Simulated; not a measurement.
Q: Th XVI, 75 electrons, occupied as [Xe] 4f14 5d7 (the NIST ground configuration). All-electron calculation, scalar-relativistic Kohn-Sham, PBE, spin-polarised, spherical densities, finite nucleus; open shells are filled with parallel spins first (spin-orbit coupling, left out, can overturn this in heavy ions); Fermi nuclear charge, rms radius 5.7848 fm. Program: a radial shooting solver on a logarithmic mesh with Libxc functionals. Some entries of the table are withheld. Estimate them.

| orbital | occ. | eigenvalue (eV) | r(max) (bohr) |
|---|---|---|---|
| 1s up | 1 | -110177.2 | 0.008453 |
| 1s down | 1 | -110177.2 | 0.008453 |
| 2s up | 1 | -20649.43 | 0.04996 |
| 2s down | 1 | -20648.77 | 0.04996 |
| 2p up | 3 | -17336.61 | 0.04243 |
| 2p down | 3 | -17336.06 | 0.04243 |
| 3s up | 1 | -5371.301 | 0.1412 |
| 3s down | 1 | -5371.021 | 0.1412 |
| 3p up | 3 | -4445.627 | 0.1434 |
| 3p down | 3 | -4445.320 | 0.1434 |
| 3d up | 5 | -3612.767 | 0.1171 |
| 3d down | 5 | -3612.269 | 0.1171 |
| 4s up | 1 | -1543.137 | 0.3148 |
| 4s down | 1 | -1542.536 | 0.3148 |
| 4p up | 3 | -1239.788 | 0.3352 |
| 4p down | 3 | -1239.230 | 0.3353 |
| 4d up | 5 | -924.4867 | 0.3385 |
| 4d down | 5 | -923.8260 | 0.3386 |
| 4f up | 7 | -587.0584 | (1) |
| 4f down | 7 | -586.3197 | (2) |
| 5s up | 1 | -531.9511 | 0.6553 |
| 5s down | 1 | -528.8496 | 0.6539 |
| 5p up | 3 | -436.1781 | 0.7229 |
| 5p down | 3 | -432.6283 | 0.7214 |
| 5d up | 5 | -330.2008 | (3) |
| 5d down | 2 | -326.5010 | (4) |

A: 
(1) 4f up r(max) (bohr): 0.2954
(2) 4f down r(max) (bohr): 0.2954
(3) 5d up r(max) (bohr): 0.8070
(4) 5d down r(max) (bohr): 0.8058

Time and hardware: the run behind this took 0.27 s of wall time on one thread (processor not recorded).
